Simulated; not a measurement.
CH3GeNSi, SMILES `[C-]#[N+][Ge][SiH3]` (charge 0, multiplicity 3).

Z-matrix (Å, degrees):
```
Si
H 1 1.4814
H 1 1.4840 2 111.56
H 1 1.4840 2 111.54 3 -124.61
Ge 1 2.4030 2 103.83 4 -117.73
N 5 1.8450 1 112.47 2 -179.70
C 6 1.1762 1 145.93 2 -179.58
```
Charge 0, spin multiplicity 3.

Question: Give the natural occupations of the active orbitals, the CASSCF energy and the corrected energy for frozen-core SC-NEVPT2@CASSCF(6e,6o)/cc-pVTZ // PBE0-D3(BJ)/def2-TZVP.

Answer: 
```json
{
  "natural_occupations": "1.95, 1.95, 1.00, 1.00, 0.05, 0.05",
  "CASSCF energy": "-2458.4534 Ha",
  "corrected_energy": "-2458.9704 Ha"
}
```
